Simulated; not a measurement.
The same group exchange along the group B, Al, Ga, In.

Computed with an electronic-structure code on PBE0-D4/def2-TZVP structures; ΔE is electronic, products minus reactants. CCSD(T)/CBS is the MP2 limit (def2-TZVPP, def2-QZVPP) plus CCSD(T) − MP2 in def2-TZVPP, frozen cores. This one scheme is used for every species. Functionals use def2-TZVPP. Elements past krypton have def2 core potentials. For Ga, In outer-core shells are correlated without core-valence functions, which leaves a few kJ/mol of doubt a bond. Scalar relativity is left out up to krypton. Each species was taken in one conformer, which may not be the lowest.

| reaction | B2PLYP (kJ/mol) |
| --- | --- |
| `C#CB(F)F` + ethylene → `C=CB(F)F` + acetylene | 19 |
| `C#[C][Al]([F])[F]` + ethylene → `C=[CH][Al]([F])[F]` + acetylene | 49 |
| `C#[C][Ga]([F])[F]` + ethylene → `C=[CH][Ga]([F])[F]` + acetylene | 26 |
| `C#[C][In]([F])[F]` + ethylene → `C=[CH][In]([F])[F]` + acetylene | 24 |

Question: Give the CCSD(T)/CBS values in the same order. (Estimate.)

Answer: Computed: 16, 48, 23, 23 kJ/mol.

Largest T1 diagnostic: 0.017, for `C#[C][In]([F])[F]`.

Wall times of runs on species here (4 to 8 atoms): PBE0-D4/def2-TZVPP single point (10 runs), 0.4 to 3 s each; PBE0-D4/def2-TZVP vibrational analysis (10 runs), 6 s to 2.3 min each. They ran on 2 to 4 threads of various AMD EPYC, Arm Neoverse and Intel Xeon processors (where recorded). Some hosts were shared with other jobs. The program was a development build.
